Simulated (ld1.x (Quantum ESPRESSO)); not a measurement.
PBE ultrasoft dataset for iodine, scalar-relativistic all-electron reference.

ld1.x (Quantum ESPRESSO) 7.5 was run on this input:

```
&input
   title='I', zed=53., rel=1, dft='PBE', iswitch=3,
   config='[Kr] 4d10 5s2 5p5 5d-2',
   nld=3, rlderiv=2.20, eminld=-3.0, emaxld=5.0, deld=0.02
 /
 &inputp
   pseudotype=3, tm=.true., lloc=-2, rcloc=1.70,
   nlcc=.true., new_core_ps=.true., rcore=1.50,
   file_pseudopw='I.UPF', file_wfcaegen='ae.wfc', file_wfcncgen='nc.wfc', file_beta='beta', file_chi='chi', file_wfcusgen='us.wfc'
 /
6
5S  1  0   2.00   0.00  1.10  1.45  0.0
5S  1  0   0.00  -0.90  1.10  1.45  0.0
5P  2  1   5.00   0.00  1.60  2.00  0.0
5P  2  1   0.00   3.15  1.60  2.00  0.0
5D  3  2  -2.00   0.20  1.50  2.00  0.0
5D  3  2  -2.00   2.90  1.50  2.00  0.0
 &test
   configts(1)='5s2 5p5'
 /
```

Command:

```bash
ld1.x < I.in > I.out
```

The program printed (shortened: banner, matrices, multipoles, cross overlaps and the repeated all-electron block are left out):

```
[... start of the log left out ...]

       Warning: n=2, l=1 expected 0 nodes, found 1
       Setting wfc to zero for this iteration
       (This warning will only be printed once per wavefunction)

       Zero norm: self consistency problem; state:  2 (l=  1, j=0.0)
       Zero norm: self consistency problem; state:  1 (l=  0, j=0.0)
       Zero norm: self consistency problem; state:  1 (l=  0, j=0.0)
       Zero norm: self consistency problem; state:  1 (l=  0, j=0.0)
       Zero norm: self consistency problem; state:  1 (l=  0, j=0.0)
       Zero norm: self consistency problem; state:  1 (l=  0, j=0.0)
       Zero norm: self consistency problem; state:  1 (l=  0, j=0.0)
       Zero norm: self consistency problem; state:  1 (l=  0, j=0.0)
       Zero norm: self consistency problem; state:  1 (l=  0, j=0.0)
       Zero norm: self consistency problem; state:  1 (l=  0, j=0.0)
       Zero norm: self consistency problem; state:  1 (l=  0, j=0.0)
       Zero norm: self consistency problem; state:  1 (l=  0, j=0.0)
       Zero norm: self consistency problem; state:  1 (l=  0, j=0.0)
       Zero norm: self consistency problem; state:  1 (l=  0, j=0.0)
       Zero norm: self consistency problem; state:  1 (l=  0, j=0.0)
       Zero norm: self consistency problem; state:  1 (l=  0, j=0.0)
       Zero norm: self consistency problem; state:  1 (l=  0, j=0.0)
       Zero norm: self consistency problem; state:  1 (l=  0, j=0.0)
       Zero norm: self consistency problem; state:  1 (l=  0, j=0.0)
       Zero norm: self consistency problem; state:  1 (l=  0, j=0.0)
       Zero norm: self consistency problem; state:  1 (l=  0, j=0.0)
       Zero norm: self consistency problem; state:  1 (l=  0, j=0.0)
       Zero norm: self consistency problem; state:  1 (l=  0, j=0.0)
       Zero norm: self consistency problem; state:  1 (l=  0, j=0.0)

 %%%%%%%%%%%%%%%%%%%%%%%%%%%%%%%%%%%%%%%%%%%%%%%%%%%%%%%%%%%%%%%%%%%%%%%%%%%%%%
     Error in routine run_pseudo (1):
     Errors in PS-KS equation
 %%%%%%%%%%%%%%%%%%%%%%%%%%%%%%%%%%%%%%%%%%%%%%%%%%%%%%%%%%%%%%%%%%%%%%%%%%%%%%

     stopping ...
```

The run stopped because the pseudo-atom solver did not find the valence states with the expected number of nodes, which is the usual sign of a ghost state.

The run took about 0.6 s on one core of a shared server CPU.
